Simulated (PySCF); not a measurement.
Ge(OH)3(PH2) (GeH₅O₃P), SMILES [OH][Ge]([OH])([OH])[PH2]. Atoms are numbered in the order given.

```xyz
10

O     -0.3793     0.0968     1.8622
Ge    -0.2540     0.0161     0.0911
O     -1.1097     1.5038    -0.4027
O     -1.1098    -1.4382    -0.4686
P      1.8847    -0.1447    -0.7937
H     -0.7782     0.9365     2.1330
H     -1.2914     1.5408    -1.3514
H     -1.8658    -1.6431     0.0999
H      2.1885    -1.2725     0.0286
H      2.3953     0.7952     0.1539
```
Charge 0, spin multiplicity 1.

Coordinates come from a B3LYP-D3(BJ)/def2-SVP optimisation. This is a generated structure with no PubChem entry under its InChIKey; it may be hypothetical. Other conformers were not sampled.

Computed with PBE/def2-TZVP (PySCF).

ESP charges are fitted to the potential on shells at 1.4 to 2.0 van der Waals radii. Atomic charges (e):

```
atom  Löwdin  ESP fit  meta-Löwdin  Mulliken    IAO
----  ------  -------  -----------  --------  -----
O1     -0.22    -0.71        -0.71     -0.51  -0.75
Ge2     0.04     0.82         1.18      0.68   1.22
O3     -0.23    -0.70        -0.72     -0.51  -0.76
O4     -0.22    -0.65        -0.71     -0.51  -0.75
P5      0.05    -0.22        -0.15     -0.28      ?
H6      0.17     0.45         0.35      0.31      ?
H7      0.16     0.42         0.34      0.31      ?
H8      0.17     0.41         0.34      0.31      ?
H9      0.04     0.12         0.04      0.11      ?
H10     0.03     0.08         0.04      0.10      ?
```

**Question.** Some entries are withheld; supply them. (The exact figures need the calculation; the answer reports its results.)

**Answer.** 
- P5, IAO: -0.10
- H6, IAO: 0.36
- H7, IAO: 0.36
- H8, IAO: 0.36
- H9, IAO: 0.02
- H10, IAO: 0.02
